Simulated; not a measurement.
Consider the redistribution: `B[SiH](O)C=O` + `C[SiH](F)[SiH2]S` → `O=C[SiH](O)S` + `B[SiH2][SiH](C)F`.

Program: an electronic-structure code. Geometries: PBE0-D4/def2-TZVP. ΔE: electronic, gas phase. CCSD(T)/CBS is the MP2 limit (def2-TZVPP, def2-QZVPP) plus CCSD(T) − MP2 in def2-TZVPP, frozen cores. DFT in def2-TZVPP. B3LYP here is the variant with VWN-RPA as its local correlation; programs differ in this. One conformer a species, not always the lowest.

Is it downhill or uphill in electronic energy at CCSD(T)/CBS, and by how much? (An estimate is asked.)

The program gave: Downhill: ΔE = -6.1 kcal/mol.

What do these levels give: B3LYP-D4, PBE, B3LYP, CCSD/def2-TZVPP, CCSD(T)/def2-TZVPP, HF/CBS(def2)? (Best estimate.)

Computed: B3LYP-D4 -5.7, PBE -6.1, B3LYP -5.7, CCSD/def2-TZVPP -6.0, CCSD(T)/def2-TZVPP -6.4, HF/CBS(def2) -4.4 kcal/mol.

Largest T1 diagnostic among the species: 0.016.

In def2-TZVPP, CCSD(T) changes the Hartree–Fock value by −2.0 kcal/mol (the triples alone add −0.4 kcal/mol) and MP2 changes it by −2.2 kcal/mol.

Wall-clock times of runs on species here (9 to 13 atoms): PBE0-D4/def2-TZVPP single point (4 runs), 1.6 to 4.3 s each; PBE0-D4/def2-TZVP vibrational analysis, 2.6 min. They ran on 4 threads of various AMD EPYC and Intel Xeon processors. The hosts were shared, and the program was a development build.
